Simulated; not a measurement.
HBe, charge +1, singlet, geometry from GFN2-xTB (such geometries of metal compounds can be far from the true shape) (a state made from the parent by changing its charge).

Here is a job for the program.
Input:
```yaml
crystal:
  periodic: [false, false, false]
  atoms:
    - {symbol: Be, position_ang: [-0.00000000, -0.00000000, -0.27954677]}
    - {symbol: H, position_ang: [0.00000000, 0.00000000, 1.11818707]}
basis:
  gaussian:
    orbitals: def2-SVP
hamiltonian:
  xc: cam_b3lyp
total_charge: 1
```

Question: Estimate the number of basis functions that CAM-B3LYP/def2-SVP run with an electronic-structure code returns for this input.

Answer: 14

Question: What total energy does CAM-B3LYP/def2-SVP give?

Answer: -14.908653 Ha
